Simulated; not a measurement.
Reactions of C₄H₁₀Si (`C[Si]C(C)C`).

Isolated molecules relaxed with PBE0-D4/def2-TZVP; ΔE leaves out vibrations. CBS: MP2 limit from def2 TZ/QZ plus the TZ coupled-cluster correction, frozen cores. This one scheme is used for every species. Functionals use def2-TZVPP. Triplets are unrestricted, without spin–orbit coupling. One conformer a species, not always the lowest.

```json
{"reaction": "`C[Si]C(C)C` + NH₃ → `C[Si]N` + propane", "B2PLYP (kcal/mol)": "-35.0", "PBE-D4 (kcal/mol)": "-31.7", "HF/CBS(def2) (kcal/mol)": "-37.8", "MP2/CBS(def2) (kcal/mol)": "-32.1"}
{"reaction": "`C[Si]C(C)C` → `CC[Si]C` + `[CH2]` (triplet)", "B2PLYP (kcal/mol)": "100.1", "PBE-D4 (kcal/mol)": "104.6", "HF/CBS(def2) (kcal/mol)": "66.0", "MP2/CBS(def2) (kcal/mol)": "106.9"}
{"reaction": "`C[Si]C(C)C` + H–F → `CC(C)[Si]F` + CH₄", "B2PLYP (kcal/mol)": "-45.8", "PBE-D4 (kcal/mol)": "-41.8", "HF/CBS(def2) (kcal/mol)": "-49.0", "MP2/CBS(def2) (kcal/mol)": "-42.0"}
{"reaction": "`C[Si]C(C)C` + H₂O → `CC(C)[Si]O` + CH₄", "B2PLYP (kcal/mol)": "-37.7", "PBE-D4 (kcal/mol)": "-34.9", "HF/CBS(def2) (kcal/mol)": "-38.4", "MP2/CBS(def2) (kcal/mol)": "-35.0"}
{"reaction": "`C[Si]C(C)C` + NH₃ → `CC(C)[Si]N` + CH₄", "B2PLYP (kcal/mol)": "-32.2", "PBE-D4 (kcal/mol)": "-30.5", "HF/CBS(def2) (kcal/mol)": "-32.1", "MP2/CBS(def2) (kcal/mol)": "-31.2"}
{"reaction": "`C[Si]C(C)C` + `N[SiH2]S` → `CS[SiH2]N` + `CC[Si]C`", "B2PLYP (kcal/mol)": "0.7", "PBE-D4 (kcal/mol)": "0.6", "HF/CBS(def2) (kcal/mol)": "0.3", "MP2/CBS(def2) (kcal/mol)": "1.7"}
{"reaction": "`C[Si]C(C)C` → `CC/C=C/[SiH3]`", "B2PLYP (kcal/mol)": "-19.1", "PBE-D4 (kcal/mol)": "-14.7", "HF/CBS(def2) (kcal/mol)": "-25.4", "MP2/CBS(def2) (kcal/mol)": "-17.5"}
{"reaction": "`C[Si]C(C)C` → `C[SiH]` + propene", "B2PLYP (kcal/mol)": "26.0", "PBE-D4 (kcal/mol)": "31.7", "HF/CBS(def2) (kcal/mol)": "18.2", "MP2/CBS(def2) (kcal/mol)": "33.6"}
{"reaction": "`C[Si]C(C)C` → `[SiH3]C1CCC1`", "B2PLYP (kcal/mol)": "-9.0", "PBE-D4 (kcal/mol)": "-8.4", "HF/CBS(def2) (kcal/mol)": "-12.2", "MP2/CBS(def2) (kcal/mol)": "-11.5"}
{"reaction": "`C[Si]C(C)C` + `CC(C)[Si](Cl)(Cl)Cl` → `CC(C)[Si]C(C)C` + `C[Si](Cl)(Cl)Cl`", "B2PLYP (kcal/mol)": "1.7", "PBE-D4 (kcal/mol)": "2.1", "HF/CBS(def2) (kcal/mol)": "0.9", "MP2/CBS(def2) (kcal/mol)": "2.2"}
```

Q: Give the CCSD(T)/CBS values in the same order. (An estimate is asked.)

A: The calculation gave: -32.0, 103.3, -42.3, -34.6, -30.4, 1.6, -16.9, 29.9, -9.1, 1.9 kcal/mol.

Largest T1 diagnostic: 0.013, for `C[Si]N`.

Wall-clock times of runs on species here (2 to 21 atoms): PBE-D4/def2-TZVPP single point (21 runs), 0.2 to 14 s each on 2 to 4 threads, plus one NVIDIA H100 GPU for 2 of the runs; PBE0-D4/def2-TZVPP single point (21 runs), 0.15 to 12 s each on 2 to 4 threads, plus one NVIDIA H100 GPU for 2 of the runs; CCSD(T)/def2-TZVPP single point (21 runs), 0.25 s to 20 min each on 2 to 4 threads, plus one NVIDIA H100 GPU for 2 of the runs; PBE0-D4/def2-TZVP vibrational analysis (19 runs), 0.8 s to 5.5 min each on 2 to 4 threads, plus one NVIDIA H100 GPU for one of the runs. They ran on various AMD EPYC, Arm Neoverse and Intel Xeon processors (where recorded). Some hosts and some GPUs were shared, and the program was a development build.
